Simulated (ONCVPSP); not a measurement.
**Transferability test, ONCV potential for uranium**

ONCVPSP 4.0.1 input, shortened (lines: element, Z, core and valence counts, functional; n l f; lmax; l rc ep ncon nbas qcut; lloc lpopt rc5 dvloc0; l nproj debl; icmod fcfact rcfact), LDA (Perdew-Wang 92), scalar-relativistic:

```
  U 92.00   13    5  -001012      upf
    1    0    2.00
    2    0    2.00
    2    1    6.00
    3    0    2.00
    3    1    6.00
    3    2   10.00
    4    0    2.00
    4    1    6.00
    4    2   10.00
    4    3   14.00
    5    0    2.00
    5    1    6.00
    5    2   10.00
    5    3    3.00
    6    0    2.00
    6    1    6.00
    6    2    1.50
    7    0    1.50
    3
    0    2.75    0.00    4    7    4.40
    1    2.70    0.00    4    8    4.50
    2    4.00    0.00    4    9    4.60
    3    1.55    0.00    4    8   10.40
    3    5    1.55    0.00
    0    3    3.50
    1    1    2.60
    2    2    3.30
    3    0    3.00
    3    1.75    1.30
```

Energies are relative to the spin-unpolarised reference configuration 5f3 6s2 6p6 6d1.5 7s1.5; without spin polarisation the order of configurations can differ from experiment.

| valence configuration | charge | ΔE all-electron (eV) | error AE − PS (meV) |
| --- | --- | --- | --- |
| 5f3 6s2 6p6 6d1 7s1 | +1 | 5.942 | -2.5 |
| 5f3 6s2 6p6 6d1 7s0 | +2 | 18.281 | -7.3 |
| 5f3 6s2 6p5 6d1 7s2 | +1 | 26.780 | -54 |

Question: What are ΔE and the potential's error for 5f3 6s2 6p6 6d1 7s2?

Answer: ΔE = -0.984 eV all-electron; the error (AE − PS) is -1.2 meV.

Note: ghosts flagged at negative energy: s at -53.6 eV, p at -74.4 eV; GHOST(+) flagged for d at 89.5 eV. A true bound ghost makes a file unfit for plane-wave use.

Time and hardware: the ONCVPSP run behind this took 8 s of wall time on one thread (processor not recorded).
